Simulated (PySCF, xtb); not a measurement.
C2H7N2, SMILES C(C[NH])N, multiplicity 2. Other conformers were not sampled.

Harmonic wavenumbers (cm⁻¹) from GFN2-xTB (xtb) at its own minimum, in rising order: 95, 199, 259, 291, 460, 740, 897, 930, 999, 1076, 1114, 1130, 1180, 1237, 1260, 1307, 1356, 1390, 1477, 1563, 2750, 2811, 2853, 2949, 3333, 3390, 3422.

Task: What does PBE-D3(BJ)/def2-SVP in PySCF give at its own minimum? (Estimate from the structure and the level; the computed values follow.)

Result: 138, 197, 224, 291, 465, 748, 816, 923, 976, 1070, 1085, 1099, 1151, 1253, 1277, 1328, 1362, 1364, 1442, 1583, 2835, 2860, 2936, 2977, 3261, 3402, 3483. Paired by order, the mean absolute difference is 31 cm⁻¹ and the zero-point energies are 57.9 and 58.0 kcal/mol.
